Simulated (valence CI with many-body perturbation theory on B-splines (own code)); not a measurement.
# Db+: calculated level list

Computed by valence CI with perturbative core correlation (CI+MBPT): four valence electrons over a frozen Dirac-Fock core [Rn] 5f14, radial functions for each j: 9 s, 9 p, 10 d, 8 f, 5 g, 3 h, 1 i, with the one-electron correlation potential Σ1 (screened to all orders), the two-electron term Σ2, the three-electron term Σ3, Breit, model QED; selected single and double excitations, second order for the rest, scaled by the run's own slope (own B-spline code, finite nucleus).

With an open or low-lying d shell, typical errors are a few hundred cm⁻¹, and configurations can be misplaced against each other by 1,000 to 3,000. Among the levels kept, up to 340 cm⁻¹ of a level comes from second order outside the variational space, and about a tenth of that is noise between levels of different J, which matters for small intervals.

Levels 46 to 69 of 69, with energies above the lowest level, 6d2.7s2 3F_2. "Leading %" is the weight of the configuration and term that name the level; weights of strongly mixed levels are sums over their largest components and can fall short. In the jj column 3d3/2^4 stands for four electrons in 3d with j = 3/2. Lifetimes count E1, E2, E3, M1 and M2 decay at the calculated energies, and are blank where another channel may lead or the interval is too uncertain; long ones can be off by a factor of two.

```
No.  Configuration  Term  J  E (cm⁻¹)  Leading %      g                   Leading jj  Lifetime
 46         6d3.7s    3F  4     39772         60  1.214      6d3/2 6d5/2^2 7s (60 %)    738 μs
 47         6d3.7s    3F  2     40336         47  1.006      6d3/2 6d5/2^2 7s (72 %)   12.9 μs
 48            6d4    5D  1     40600         70  1.459         6d3/2^3 6d5/2 (47 %)   44.6 μs
 49      6d2.7s.7p   5D°  0     41030         66             6d3/2^2 7s 7p1/2 (73 %)   14.2 ns
 50         6d3.7s    3P  0     41327         68             6d3/2 6d5/2^2 7s (67 %)    423 μs
 51            6d4    5D  2     42709         74  1.407       6d3/2^2 6d5/2^2 (55 %)   41.1 μs
 52         6d3.7s    1F  3     43091         50  1.071      6d3/2 6d5/2^2 7s (54 %)   72.4 μs
 53      6d2.7s.7p   5D°  1     43140         49  1.417      6d3/2^2 7s 7p1/2 (55 %)   8.83 ns
 54         6d3.7s    1H  5     43486         84  1.026      6d3/2 6d5/2^2 7s (70 %)   17.2 ms
 55      6d.7s2.7p   3F°  3     44230         25  1.216  6d3/2 6d5/2 7s 7p1/2 (39 %)   10.8 ns
 56      6d.7s2.7p   3D°  2     44681         28  1.073  6d3/2 6d5/2 7s 7p1/2 (44 %)   7.60 ns
 57            6d4    5D  3     44841         73  1.394       6d3/2^2 6d5/2^2 (45 %)   37.4 μs
 58      6d2.7s.7p   5P°  1     44912         36  1.939  6d3/2 6d5/2 7s 7p1/2 (85 %)   11.5 ns
 59      6d.7s2.7p   3P°  0     45361         41             6d3/2 7s^2 7p3/2 (41 %)   23.2 ns
 60      6d2.7s.7p   5D°  2     45373         15  1.127  6d3/2 6d5/2 7s 7p1/2 (28 %)   13.3 ns
 61         6d3.7s    3P  2     45413         36  1.286            6d5/2^3 7s (43 %)   13.4 μs
 62         6d3.7s    1G  4     45430         32  1.143            6d5/2^3 7s (39 %)    175 μs
 63      6d.7s2.7p   3P°  1     45799         26  1.010      6d3/2^2 7s 7p3/2 (40 %)   9.26 ns
 64      6d2.7s.7p   5D°  4     45951         27  1.305  6d3/2 6d5/2 7s 7p1/2 (43 %)   36.7 ns
 65      6d2.7s.7p   5G°  5     45975         35  1.242  6d3/2 6d5/2 7s 7p1/2 (57 %)   23.4 ns
 66      6d2.7s.7p   3G°  3     46453         13  1.123  6d3/2 6d5/2 7s 7p1/2 (47 %)   12.1 ns
 67            6d4    5D  4     46682         30  1.205         6d3/2^3 6d5/2 (40 %)    258 μs
 68         6d3.7s    1P  1     46955         45  1.057            6d5/2^3 7s (45 %)   3.75 μs
 69      6d2.7s.7p   5D°  2     46984         20  1.168  6d3/2 6d5/2 7s 7p1/2 (50 %)   6.92 ns
```

Names give the largest LS component (configuration and term), which can be under half, so a name can repeat, a term be missing and a line seem to break the LS rules; names also repeat where a configuration has a term twice.

Timing: the calculation behind this took 9.7 min on one thread of Intel Xeon at 2.3 GHz. The host was shared, so the time is rough.
